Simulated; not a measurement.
A set of 12 reactions (isomerisation), with CCSD(T)/CBS values in kJ/mol:

| reaction | ΔE |
| --- | --- |
| `C=C1O[SiH2]O1` → `O=C1C[SiH]1O` | 129.7 |
| `CC(S)BO` → `CCB(O)S` | -117.2 |
| `[BH2][GeH]([CH3])[CH3]` → `C[BH][GeH2][CH3]` | -22.5 |
| `BCBC` → `BC(B)C` | 59.9 |
| `C[SiH2][O][ZnH]` → `[SiH3]O[CH2][ZnH]` | 217.0 |
| `C=C[Se]CO` → `C[Se]C(C)=O` | -96.2 |
| `CC1CO1` → `CC(C)=O` | -119.3 |
| `C[SiH2][SiH](F)F` → `F[SiH2]C(F)[SiH3]` | 269.0 |
| `C[SiH](S)N[SiH3]` → `CS[SiH](N)[SiH3]` | 118.5 |
| `O=C[SiH2]CS` → `COC([SiH3])=S` | 44.9 |
| `BN=C1CC1` → `C=C1CBN1` | -122.3 |
| `CC=C([SiH3])[SiH3]` → `C[SiH]1C[SiH2]C1` | -137.0 |

Program: an electronic-structure code. Geometries: PBE0-D4/def2-TZVP. ΔE: electronic, gas phase. CCSD(T)/CBS is the MP2 limit (def2-TZVPP, def2-QZVPP) plus CCSD(T) − MP2 in def2-TZVPP, frozen cores. Functionals use def2-TZVPP. B3LYP here is the variant with VWN-RPA as its local correlation; programs differ in this. For Ge, Se outer-core shells are correlated without core-valence functions, which leaves a few kJ/mol of doubt a bond. Scalar relativity is left out up to krypton. One conformer a species, not always the lowest.

(1) Give the mean, mean absolute and largest difference (level minus CCSD(T)/CBS, kJ/mol) for: B3LYP-D4, ωB97X-V, B2PLYP, PBE, PBE0, B3LYP, HF/def2-TZVPP, MP2/def2-TZVPP, SCS-MP2/def2-TZVPP, CCSD(T)/def2-TZVPP, HF/def2-QZVPP, MP2/def2-QZVPP, SCS-MP2/def2-QZVPP, MP2/CBS(def2). (Best estimate.)

The largest T1 diagnostic in the set is 0.017, for `COC([SiH3])=S` (customary mark 0.02).

CCSD(T)/CBS is a level of theory with its own doubt, and the functionals carry their triple-zeta basis error, so these figures describe this set and don't rank the functionals.

Results:

(1) The program gave:
```tsv
level	mean	mean absolute	largest
B3LYP-D4	-2.0	8.5	21.2
ωB97X-V	-1.9	5.9	-12.0
B2PLYP	-0.9	5.4	15.7
PBE	-7.0	13.3	-28.8
PBE0	-4.4	8.8	-15.5
B3LYP	-1.7	9.2	25.1
HF/def2-TZVPP	5.3	11.6	35.6
MP2/def2-TZVPP	0.8	4.1	9.3
SCS-MP2/def2-TZVPP	2.0	4.1	9.1
CCSD(T)/def2-TZVPP	0.4	2.5	5.5
HF/def2-QZVPP	5.8	11.7	36.0
MP2/def2-QZVPP	0.7	4.2	-11.1
SCS-MP2/def2-QZVPP	2.0	3.1	8.4
MP2/CBS(def2)	0.4	4.4	-13.4
```

Wall-clock times of runs on species here (9 to 15 atoms): PBE0-D4/def2-TZVPP single point (24 runs), 1.4 to 9.5 s each on 2 to 4 threads, plus one NVIDIA H100 GPU for 2 of the runs; CCSD(T)/def2-TZVPP single point (22 runs), 5.5 s to 21 min each on 2 to 4 threads, plus one NVIDIA H100 GPU for 2 of the runs. They ran on various AMD EPYC, Arm Neoverse and Intel Xeon processors (where recorded). Some hosts and some GPUs were shared, so the times are rough. The program was a development build.
